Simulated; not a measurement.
Two structures of CH13N2OSi3, doublet, reached by relaxing down either side of one saddle point (PBE0-D4/def2-TZVP). Energies are electronic, without zero-point energy. Computed with an electronic-structure code (basis: def2-TZVPP and def2-QZVPP); correlated methods freeze the cores; orbitals are unrestricted. Extrapolation: Hartree–Fock as exp(−7.88 √X), correlation as X^−2.97. First:

```tsv
atom	x (Å)	y (Å)	z (Å)
Si1	-0.2499	-1.1221	-0.1418
N2	0.4914	-0.2092	-1.4342
Si3	0.0992	1.4575	-1.7621
N4	-0.6119	0.0014	1.1130
Si5	0.3246	0.8211	2.3370
C6	-1.8610	-1.9189	-0.6779
H7	2.1799	-0.0775	-0.2201
O8	2.5924	-0.0637	0.6573
H9	0.8119	-0.7407	-2.2321
H10	-1.3678	1.7063	-1.7240
H11	0.7540	2.3637	-0.7889
H12	0.5983	1.7590	-3.1305
H13	-1.5965	0.0093	1.3475
H14	-0.7109	1.3539	3.2705
H15	1.0983	1.9688	1.8142
H16	1.1996	-0.0916	3.1126
H17	-2.5774	-1.1473	-0.9813
H18	-1.7006	-2.5848	-1.5284
H19	-2.2983	-2.5068	0.1322
H20	2.8245	-0.9784	0.8368
```

Second:

```json
{"atom": "Si1", "x (Å)": "-0.2292", "y (Å)": "-1.6026", "z (Å)": "0.9675"}
{"atom": "N2", "x (Å)": "1.1138", "y (Å)": "0.6040", "z (Å)": "-1.7231"}
{"atom": "Si3", "x (Å)": "-0.2122", "y (Å)": "1.6769", "z (Å)": "-1.6425"}
{"atom": "N4", "x (Å)": "-0.5288", "y (Å)": "0.0531", "z (Å)": "1.3232"}
{"atom": "Si5", "x (Å)": "0.5049", "y (Å)": "1.1020", "z (Å)": "2.2457"}
{"atom": "C6", "x (Å)": "-1.3041", "y (Å)": "-2.1428", "z (Å)": "-0.4642"}
{"atom": "H7", "x (Å)": "1.3920", "y (Å)": "-0.0035", "z (Å)": "-0.9678"}
{"atom": "O8", "x (Å)": "1.3919", "y (Å)": "-1.5948", "z (Å)": "0.5824"}
{"atom": "H9", "x (Å)": "1.4682", "y (Å)": "0.2973", "z (Å)": "-2.6120"}
{"atom": "H10", "x (Å)": "-1.5611", "y (Å)": "1.0406", "z (Å)": "-1.5159"}
{"atom": "H11", "x (Å)": "-0.0858", "y (Å)": "2.6138", "z (Å)": "-0.4936"}
{"atom": "H12", "x (Å)": "-0.2151", "y (Å)": "2.4491", "z (Å)": "-2.9142"}
{"atom": "H13", "x (Å)": "-1.4505", "y (Å)": "0.4075", "z (Å)": "1.1127"}
{"atom": "H14", "x (Å)": "-0.3200", "y (Å)": "2.2367", "z (Å)": "2.7350"}
{"atom": "H15", "x (Å)": "1.6346", "y (Å)": "1.6338", "z (Å)": "1.4426"}
{"atom": "H16", "x (Å)": "1.0723", "y (Å)": "0.3613", "z (Å)": "3.4038"}
{"atom": "H17", "x (Å)": "-1.0705", "y (Å)": "-1.5299", "z (Å)": "-1.3403"}
{"atom": "H18", "x (Å)": "-1.1292", "y (Å)": "-3.1925", "z (Å)": "-0.7074"}
{"atom": "H19", "x (Å)": "-2.3627", "y (Å)": "-2.0243", "z (Å)": "-0.2211"}
{"atom": "H20", "x (Å)": "1.8915", "y (Å)": "-2.3856", "z (Å)": "0.7891"}
```

Question: Which bonds change from the first to the second?

Answer: CH₁₁N₂Si₃ ([CH3][Si]([NH][SiH3])[NH][SiH3]) + H₂O → CH₈NOSi₂ ([CH3][Si]([OH])[NH][SiH3]) + SiNH₅ ([NH2][SiH3]); bonds formed: Si1–O8, N2–H7; bonds broken: Si1–N2, H7–O8.

Question: Give the saddle point's structure and its height above each. (Judge from chemistry; the value comes from the calculation.)

Answer: By the calculation: 0.860 eV above the first and 1.238 eV above the second (CCSD(T) at an estimated basis limit (MP2 extrapolated from triple and quadruple zeta, plus CCSD(T) − MP2 in triple zeta)).
Si1  (0.026, -1.138, 0.062)
N2  (0.707, -0.154, -1.402)
Si3  (0.043, 1.450, -1.721)
N4  (-0.547, 0.053, 1.180)
Si5  (0.355, 0.888, 2.406)
C6  (-1.589, -1.836, -0.674)
H7  (1.682, -0.189, -0.630)
O8  (1.923, -0.497, 0.565)
H9  (0.837, -0.712, -2.238)
H10  (-1.440, 1.437, -1.669)
H11  (0.585, 2.404, -0.730)
H12  (0.470, 1.841, -3.090)
H13  (-1.550, 0.130, 1.262)
H14  (-0.677, 1.560, 3.251)
H15  (1.246, 1.947, 1.870)
H16  (1.139, -0.013, 3.288)
H17  (-2.247, -1.036, -1.034)
H18  (-1.381, -2.511, -1.508)
H19  (-2.125, -2.411, 0.086)
H20  (2.540, -1.214, 0.726)
(Å)

No T1 diagnostic of these runs exceeds 0.014. ⟨S²⟩ of the unrestricted Hartree–Fock references: 0.75 to 0.76 (a pure state has 0.75).

The step is the kind of ligand exchange by which a precursor binds to a hydroxyl group, or is hydrolysed, in atomic layer deposition of oxides. Here a small cluster stands in for the surface site.

Labels in which every atom is bracketed show which atoms are joined, not bond orders.

For scale, one of the runs: CCSD(T)/def2-TZVPP, 432 basis functions, launched by `dft run in.yaml --threads 4 --pin off --events-out ev --progress --plain --max-ram 46080MiB --backend cuda --devices 0, --max-vram 37GiB`. Time: 2.4 min of wall clock on 4 CPU threads of an AMD EPYC 7R13 and a share of one NVIDIA H100; the host was shared. Peak host memory: 2.1 GiB.
